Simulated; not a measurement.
Start from `BOC(F)B[SiH3]` and change one atom or group to get `BOC(F)Cl`.

PBE0-D4/def2-TZVP geometries, multiplicity 1. Each molecule was computed in one conformer, which needn't be the lowest.

```
                                        property  `BOC(F)B[SiH3]`
            HOMO–LUMO gap (PBE0/def2-TZVPP) / eV             5.84
size of the dipole moment (B3LYP/def2-TZVPP) / D             1.59
           LUMO energy (ωB97M-V/def2-TZVPP) / eV            -0.62
               HOMO energy (PBE/def2-TZVPP) / eV            -7.16
             HOMO–LUMO gap (PBE/def2-TZVPP) / eV             3.52
           HOMO–LUMO gap (B3LYP/def2-TZVPP) / eV             5.46
```

Q: Give the same properties after the change, and the shifts. (An estimate is asked.)

A: The calculation gave: 
```tsv
property	`BOC(F)Cl`	shift
HOMO–LUMO gap (PBE0/def2-TZVPP) / eV	8.11	2.27
size of the dipole moment (B3LYP/def2-TZVPP) / D	1.74	0.15
LUMO energy (ωB97M-V/def2-TZVPP) / eV	0.72	1.34
HOMO energy (PBE/def2-TZVPP) / eV	-7.86	-0.70
HOMO–LUMO gap (PBE/def2-TZVPP) / eV	5.63	2.11
HOMO–LUMO gap (B3LYP/def2-TZVPP) / eV	7.59	2.13
```

With PBE0 the HOMO falls by 0.85 eV and the LUMO rises by 1.41 eV, so the gap widens by about 2.26 eV. PBE moves the HOMO by -0.70 eV and ωB97M-V by -0.98 eV. Dipoles are sizes alone; their direction can turn.

B3LYP here is the variant with VWN-RPA as its local correlation; programs differ in this.

Positive LUMOs are unbound, so they and the gaps depend on the basis.

Wall-clock times of runs on species here (8 to 13 atoms): PBE0-D4/def2-TZVPP single point (2 runs), 4 to 4.2 s each on 2 to 4 threads; B97M-V/def2-TZVPP single point, 14 s on 2 threads; PBE0-D4/def2-TZVP relaxation (2 runs), 54 to 98 s each on 2 to 4 threads; PBE0-D4/def2-TZVP vibrational analysis, 2.7 min on 2 threads. The processor was Arm Neoverse V1. The hosts were shared, so the times are rough. The program was a development build.
